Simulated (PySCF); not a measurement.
Finite-field polarisability of Se²⁺ (selenium, charge +2)

[Ar] 3d10 4s2 4p2, high-spin 3P determinant. Calculation: PySCF 2.14, in aug-cc-pwCVDZ-PP with ECP10MDF (6s5p4d1f, 48 functions); scalar relativity through the core potential. Frozen: 3s2 3p6 3d10. Energy changes in a uniform field (μhartree):

| axis | F (au) | HF | MP2 | CCSD | CCSD(T) |
| --- | --- | --- | --- | --- | --- |
| x | 0.0046 | -102.040 | -98.416 | -97.042 | -97.054 |
| x | 0.0092 | -408.169 | -393.675 | -388.177 | -388.228 |
| y | 0.0046 | -101.121 | -97.951 | -96.613 | -96.630 |
| y | 0.0092 | -404.536 | -391.862 | -386.509 | -386.575 |

By symmetry the remaining axis equals y.

(1) Derive α along x at CCSD(T) from the two fields.

(2) And the mean polarisability at each level?

A double-zeta set is small for polarisabilities.

Answers

(1) With ΔE = −αF²/2 − γF⁴/24, α = −(16 ΔE(F) − ΔE(2F))/(6F²) = 9.173 bohr³.

(2) The components xx, yy, zz at CCSD(T) are 9.173, 9.133, 9.133, the third axis being equal by symmetry to one of the two computed. Means: HF 9.586, MP2 9.272, CCSD 9.145, CCSD(T) 9.146 bohr³.
